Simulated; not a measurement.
Isolated molecules relaxed with PBE0-D4/def2-TZVP; ΔE leaves out vibrations. CBS: MP2 limit from def2 TZ/QZ plus the TZ coupled-cluster correction, frozen cores. This one scheme is used for every species. DFT in def2-TZVPP. Open shells (•) are unrestricted, without spin–orbit coupling. Elements past krypton have def2 core potentials. For In outer-core shells are correlated without core-valence functions, which leaves a few kJ/mol of doubt a bond. Each species was taken in one conformer, which may not be the lowest.

`C[O][InH][CH2]F` → `[CH2]F`• + `C[O][InH]`•  (homolysis of the C–In bond)

`C[O][InH][CH2]F`:

Cartesian coordinates in Å:
```
C -0.403 -1.912 0.313
O -0.332 -0.928 1.308
In 0.058 0.997 1.043
C 0.420 1.623 -1.013
F 0.718 0.543 -1.831
H -0.320 -1.519 -0.707
H -1.358 -2.448 0.389
H 0.398 -2.650 0.449
H 0.024 1.841 2.528
H -0.462 2.127 -1.419
H 1.258 2.325 -1.059
```

`[CH2]F`•:

Cartesian coordinates in Å:
```
C 0.018 -0.037 0.141
F 0.738 -0.180 -0.970
H -0.801 -0.735 0.249
H 0.045 0.952 0.580
```

`C[O][InH]`•:

```xyz
7

C    -0.902    0.013    0.076
O    -0.068   -0.859   -0.634
In    1.924   -0.649   -0.623
H    -1.602    0.514   -0.607
H    -0.361    0.803    0.622
H    -1.497   -0.541    0.813
H     2.506    0.719    0.352
```

```csv
species,PBE-QIDH energy (Eh)
`C[O][InH][CH2]F`,-444.58176
`[CH2]F`•,-138.96768
`C[O][InH]`•,-305.52146
```

(1) Work out ΔE.

Largest T1 diagnostic among the species: 0.020.

Answers

(1) ΔE = (-138.96768) + (-305.52146) − (-444.58176) = 0.09262 Eh = +2.52 eV. CCSD(T)/CBS gives +2.67 eV.

From r2SCAN to r2SCAN0 (25 % exact exchange), in def2-TZVPP and without D4, ΔE moves by −0.03 eV: exact exchange takes away binding that semilocal exchange gives to molecules. At CCSD(T), def2-SVP lies −0.26 eV from the extrapolated value and def2-TZVPP −0.10 eV: correlation converges slowly with the basis, and small sets miss more of it in the bonded molecule than in its fragments. The D4 term adds +0.09 eV with B3LYP and +0.05 eV with PBE0; it sums over pairs of atoms, weighted by their polarisabilities, and B3LYP, whose exchange is more repulsive, gets the larger term.

B3LYP here is the variant with VWN-RPA as its local correlation; programs differ in this.

Wall-clock times of runs on species here (4 to 11 atoms): PBE0-D4/def2-TZVPP single point (3 runs), 0.75 to 3.7 s each; CCSD(T)/def2-SVP single point (3 runs), 0.6 to 7 s each; PBE0-D4/def2-TZVP relaxation (3 runs), 4.9 to 27 s each; PBE0-D4/def2-TZVP vibrational analysis (3 runs), 8 s to 2.3 min each; CCSD(T)/def2-TZVPP single point (3 runs), 2.9 s to 2.8 min each. They ran on 2 to 4 threads of Intel Xeon Platinum 8581C (where recorded). Some hosts were shared, so the times are rough. The program was a development build.
